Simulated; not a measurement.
Q: These are the eigenvalues of the occupied orbitals of an atom or ion with whole-number occupations (eV). All-electron calculation, scalar-relativistic Kohn-Sham, PBEsol, spin-unpolarised, spherical densities, point nucleus. Program: a radial shooting solver on a logarithmic mesh with Libxc functionals.

1s: -107788.2
2s: -22656.01
2p: -19642.59
3s: -8065.644
3p: -7209.673
3d: -6457.193
4s: -4021.005

Which element is it, and in what charge state? The configuration may be excited.

A: Z = 88, radium, charge +59: Ra59+ in [Ar] 3d10 4s1. The list shows which subshells hold electrons but not how many an open one holds; the 1s level, -3961.1 hartree, gives Z - s = 89.0 by -(Z - s)^2/2, which with screening and relativity narrows Z to a few neighbours, and the depths of the outer levels then fix element, charge and occupations together.

Time and hardware: the calculation behind this took 0.1 s (wall time) on one thread (processor not recorded).
